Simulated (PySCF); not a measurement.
Isomers of CH5BO, B3LYP-D3(BJ)/def2-TZVP minima; one conformer of each, the lowest of an xTB search, which can miss the lowest at this level.

A: BOC

B: CBO

The values were computed with PySCF for 6-31G* rows. Values without a source in brackets are computed.

### Question
Put the candidates in order of electronic energy, lowest first, for MP2/6-31G*.

### Answer
B (0.00 kcal/mol), A (18.49 kcal/mol)
